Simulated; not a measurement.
# One arrangement of a pair

The pair of CH$_{2}$O (SMILES C=O, atoms 1–4) and SiH$_{3}$Cl (SMILES [SiH3]Cl, atoms 5–9), both closed shells, in one local arrangement (a lower one may exist), relaxed at PBE0-D4/def2-TZVP:

C1  (-0.179, 0.471, -2.089)
O2  (0.492, 0.860, -1.176)
H3  (-0.072, 0.893, -3.108)
H4  (-0.933, -0.327, -1.958)
Si5  (0.237, -0.296, 1.713)
Cl6  (-1.193, -1.423, 0.739)
H7  (1.559, -0.563, 1.112)
H8  (0.226, -0.747, 3.127)
H9  (-0.138, 1.132, 1.640)
(Å)

Computed with an electronic-structure code (basis: def2-TZVPPD, with def2-QZVPPD for the basis limit); correlated methods freeze the cores. B3LYP uses VWN-RPA correlation. Extrapolation: Hartree–Fock as exp(−7.88 √X), correlation as X^−2.97. Interaction energies count from these two fragments, frozen as in the pair, with the counterpoise correction; negative means bound.

Question: What is the interaction energy by CCSD(T) at an estimated basis limit (MP2 extrapolated from triple and quadruple zeta, plus CCSD(T) − MP2 in triple zeta)? (To be estimated.)

Answer: By the calculation: -3.39 kcal/mol. Hartree–Fock alone gives -0.90 kcal/mol at the basis limit. It counts from the two fragments frozen as in the pair.

The same quantity by other methods in triple zeta, and each one's difference from that estimate:
| method | E_int (kcal/mol) | difference |
| --- | --- | --- |
| PBE-D4 | -3.35 | 0.05 |
| revPBE-D4 | -3.02 | 0.38 |
| BLYP-D4 | -3.16 | 0.24 |
| r2SCAN-D4 | -3.31 | 0.09 |
| B97M-V | -3.40 | 0.00 |
| PBE0-D4 | -3.37 | 0.02 |
| B3LYP-D4 | -3.42 | -0.02 |
| HSE06-D4 | -3.33 | 0.06 |
| wB97X-V | -3.47 | -0.07 |
| wB97M-V | -3.55 | -0.16 |
| B2PLYP | -2.05 | 1.34 |
| HF | -0.88 | 2.52 |
| MP2 | -3.04 | 0.35 |
| CCSD | -2.57 | 0.83 |
| CCSD(T) | -2.90 | 0.50 |
Differences are method less estimate.

Basis-set superposition shift (counterpoise-corrected less uncorrected): CCSD(T) 0.68; MP2 0.65; HF 0.10; PBE0-D4 0.09; wB97M-V 0.10 kcal/mol.

T1 diagnostic: at most 0.017.

For scale, one of the runs: CCSD(T)/def2-TZVPPD, 261 basis functions, launched by `dft run in.yaml --threads 4 --pin off --events-out ev --progress --plain --max-ram 9574MiB`. Time: 36 s of wall clock on 4 CPU threads of an AMD EPYC 9R45; the host was shared. Peak host memory: 5.9 GiB.
